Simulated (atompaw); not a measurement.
## Pseudopotential generation for S (Z = 16): PAW (atompaw), PBE, scalar-relativistic.

The input file (atompaw 4.2.0.5):

```
S 16
GGA-PBE scalarrelativistic loggrid 1500 logderivrange -4 5 226
3 3 0 0 0 0
3 1 3
0 0 0
c
c
v
c
v
2
1.75 1.75 1.55 1.60
y
0.15
n
y
-0.85
n
y
0.25
n
modrrkj vanderbiltortho sinc
3 0 troulliermartins
1.55
1.55
1.75
1.75
1.40
PWSCFOUT
UPFDX 0.0125d0 UPFXMIN -7.d0 UPFZMESH 16.d0
END
```

Command:

```bash
atompaw < S.input > S.log
```

The program printed (summary file):

```
[... start of the log left out ...]
 Total energy
   Total                    :     -797.22684246452900
   Valence                  :      -65.13557164375962

 PAW parameters:
       lmax =            2
         rc =    1.7514002470424785
        irc =         1022
   rc_shape =    1.7514002470424785
    rc_vloc =    1.5534262656264226
    rc_core =    1.6039202389510223
   Vloc: Norm-conserving Troullier-Martins with l= 3;e=   0.0000E+00
   Projector type: modified RKKJ projectors + Vanderbilt ortho.
   Sinc^2 compensation charge shape zeroed at rc

 Number of basis functions     5
 No.   n  nodes  l      Energy         Cp coeff         Occ
  1    3    2    0   -0.2030785E+01 -0.3347590E+00  0.2000000E+01
  2  999    3    0    0.1500000E+00  0.1015657E+00  0.0000000E+00
  3    3    1    1   -0.1234477E+01 -0.1281003E+01  0.3000000E+01
  4  999    2    1   -0.8500000E+00  0.1441289E+00  0.0000000E+00
  5  999    0    2    0.2500000E+00  0.5102028E+01  0.0000000E+00

 Eigenvalues of overlap operator (in the basis of projectors):
    1       -5.65296047E-02
    2       -1.38736411E-02
    3        1.29580412E+00
    4        2.37694007E+00
    5        7.13157135E+00

The overlap operator has at least one negative eigenvalue!
It might be not positive definite...
Program is stopping.
This probably means that your projectors are too similar
or that your PAW basis is incomplete.
Advice: try to change your input parameters (f.i. : reference energies).
```

The run stopped because the overlap operator built from these waves and projectors is not positive definite.

The run took about 0.53 s on one core of a shared server CPU.
